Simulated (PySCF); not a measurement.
# Spinor energies of Th⁷⁸⁺ (thorium, charge +78)

Start: [Ne] 3s2. Calculated with PySCF 2.14 in an even-tempered Gaussian basis (17 s from 11 bohr⁻², ratio 2.6; 14 p from 14 bohr⁻², ratio 2.6; 6 d from 15 bohr⁻², ratio 2.8; 4 f from 200 bohr⁻², ratio 2.8): generalised Hartree-Fock with the X2C-1e Hamiltonian and a Gaussian nucleus; spin-orbit coupling (SO) screened by Boettger's factors.

```tsv
spinor shell	electrons	ε, screened SO (eV)	weight of nominal j (screened SO)	rms radius, screened SO (bohr)
1s1/2	2	-117963.8	1.000	0.0158
2s1/2	2	-27873.6	1.000	0.0630
2p1/2	2	-27186.2	1.000	0.0528
2p3/2	4	-23657.1	1.000	0.0617
3s1/2	2	-11352.4	1.000	0.151
```

| quantity | screened SO |
| --- | --- |
| E (hartree) | -18087.42460 |
| M_J | 0 |
| ⟨J²⟩ | 0.000 |
| ⟨L²⟩ | 0.086 |
| ⟨S²⟩ | 0.086 |

Breit and QED terms are absent; they matter most for the inner s and p1/2 levels.

Densities and radii are taken from the X2C orbitals without a picture-change correction, which distorts them close to the nucleus.
